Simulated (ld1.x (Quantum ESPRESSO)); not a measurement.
**At (Z = 85): excitation energies, all-electron against TM**

ld1.x (Quantum ESPRESSO) 7.5 input, shortened:

```
&input
   title='At', zed=85., rel=1, dft='PBE', iswitch=3,
   config='[Xe] 4f14 5d10 6s1 6p6 6d-2'
 /
 &inputp
   pseudotype=2, tm=.true., lloc=-2, rcloc=2.20,
   nlcc=.true., rcore=1.45
 /
3
6S  1  0   1.00   0.00  1.65  1.65  0.0
6P  2  1   6.00   0.00  2.25  2.25  0.0
6D  3  2  -2.00   0.35  2.35  2.35  0.0
 &test
   configts(1)='6s1 6p6'
 /
```

Energies are relative to the spin-unpolarised reference configuration 6s1 6p6; without spin polarisation the order of configurations can differ from experiment.

(1) Give the all-electron excitation energy and the error of the potential for: 6s2 6p5; 6s2 6p4; 6s2 6p3; 6s2 6p2; 6s2 6p1; 6s2 6p5.3; 6s1 6p5.

## Answers

(1)

| valence configuration | charge | ΔE all-electron (eV) | error AE − PS (meV) |
| --- | --- | --- | --- |
| 6s2 6p5 | 0 | -12.865 | -23 |
| 6s2 6p4 | +1 | -2.381 | -25 |
| 6s2 6p3 | +2 | 16.321 | -35 |
| 6s2 6p2 | +3 | 43.948 | -82 |
| 6s2 6p1 | +4 | 81.063 | -212 |
| 6s2 6p5.3 | -0.3 | -14.541 | -23 |
| 6s1 6p5 | +1 | 11.158 | -6.5 |

Cost: the run behind this took 1.9 s of wall time on one thread (processor not recorded).
